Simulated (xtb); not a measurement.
C3H6BFO2, SMILES C[C@]1(F)OCB1O. All values are semi-empirical tight-binding results from xtb (GFN2-xTB unless named), good for trends rather than for accurate numbers. The structure is a stationary point at GFN2-xTB. The structure was generated by enumeration; whether it is a known compound was not checked. Other conformers were not sampled.

### Question
Estimate the properties. (An estimate is asked for; the answer gives what the named calculation found.)

### Answer

```yaml
orbital_gap: 4.59 eV
dipole_moment: 4.07 D
zero_point_energy: 58.9 kcal/mol
G − E(el) at 298.15 K (modified RRHO): 39.0 kcal/mol
static polarisability (D4 model): 55.5 bohr³
solvation energy, GFN2-xTB/ALPB(water): -9.9 kcal/mol
solvation energy, GFN2-xTB/ALPB(acetone): -10.9 kcal/mol
```

### Question
Give the IR lines (harmonic; lines under 4 % of the strongest left out, lines within 3 cm⁻¹ merged). (An estimate is asked for; the answer gives what the named calculation found.)

### Answer
ν (cm⁻¹): 444 (w), 658 (s), 667 (w), 796 (w), 861 (m), 880 (m), 930 (w), 1015 (w), 1044 (vs), 1072 (w), 1113 (w), 1133 (m), 1440 (w), 1459 (m), 1472 (vs), 2928 (w), 2952 (w), 3039 (w), 3051 (w), 3564 (w) (against the strongest line: vs over 80 %, s over 45 %, m over 15 %, w over 4 %, vw less)
